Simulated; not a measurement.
The numbers below are computed, except where a source is named.
Species: Cr4+. Configuration: [Ar] 3d2 (the NIST ground configuration).

Code: a radial shooting solver on a logarithmic mesh with Libxc functionals. Model: scalar-relativistic Kohn-Sham, PBEsol, spin-polarised, spherical densities, point nucleus; open shells are filled with parallel spins first.

Energy parts (eV):
total: -28456.397
kinetic: 28745.615
electron-nucleus: -66727.036
Hartree: 10772.259
exchange-correlation: -1247.235

Orbitals (lengths in bohr, moments of r in powers of bohr; <r^-3> diverges for s and p1/2):
[
 {"orbital": "1s up", "occ.": "1", "eigenvalue (eV)": "-5935.409", "<r>": "0.06360", "<r^-3>": "-", "<r^4>": "0.00007615"},
 {"orbital": "1s down", "occ.": "1", "eigenvalue (eV)": "-5935.417", "<r>": "0.06360", "<r^-3>": "-", "<r^4>": "0.00007614"},
 {"orbital": "2s up", "occ.": "1", "eigenvalue (eV)": "-729.7043", "<r>": "0.2935", "<r^-3>": "-", "<r^4>": "0.01815"},
 {"orbital": "2s down", "occ.": "1", "eigenvalue (eV)": "-728.6155", "<r>": "0.2932", "<r^-3>": "-", "<r^4>": "0.01806"},
 {"orbital": "2p up", "occ.": "3", "eigenvalue (eV)": "-623.3803", "<r>": "0.2602", "<r^-3>": "360.7", "<r^4>": "0.01421"},
 {"orbital": "2p down", "occ.": "3", "eigenvalue (eV)": "-622.5467", "<r>": "0.2599", "<r^-3>": "361.6", "<r^4>": "0.01411"},
 {"orbital": "3s up", "occ.": "1", "eigenvalue (eV)": "-133.6448", "<r>": "0.8753", "<r^-3>": "-", "<r^4>": "1.221"},
 {"orbital": "3s down", "occ.": "1", "eigenvalue (eV)": "-131.0674", "<r>": "0.8771", "<r^-3>": "-", "<r^4>": "1.234"},
 {"orbital": "3p up", "occ.": "3", "eigenvalue (eV)": "-104.4310", "<r>": "0.9160", "<r^-3>": "47.47", "<r^4>": "1.600"},
 {"orbital": "3p down", "occ.": "3", "eigenvalue (eV)": "-101.8945", "<r>": "0.9190", "<r^-3>": "47.01", "<r^4>": "1.630"},
 {"orbital": "3d up", "occ.": "2", "eigenvalue (eV)": "-59.0422", "<r>": "1.014", "<r^-3>": "4.532", "<r^4>": "3.183"},
 {"orbital": "3d down", "occ.": "0", "eigenvalue (eV)": "-56.5556", "<r>": "1.026", "<r^-3>": "4.465", "<r^4>": "3.382"}
]

The highest occupied level is 3d up at -59.042 eV. For comparison, the ionisation energy in NIST's Atomic Spectra Database is 69.46 eV (semi-empirical). In exact Kohn-Sham theory the highest level is minus the ionisation energy, but local and semilocal functionals leave it too shallow, through self-interaction and a potential that decays too fast; potentials with the right tail come closer. The density falls to 0.001 e/bohr^3 at r = 2.53 bohr. Spin moment in Bohr magnetons: 2. Summed over all electrons, <r^2> = 10.89 bohr^2, which gives a Langevin (diamagnetic) susceptibility term of -8.62 x 10^-6 cm^3/mol.

The calculation behind this took 0.09 s of wall time on one thread (processor not recorded).
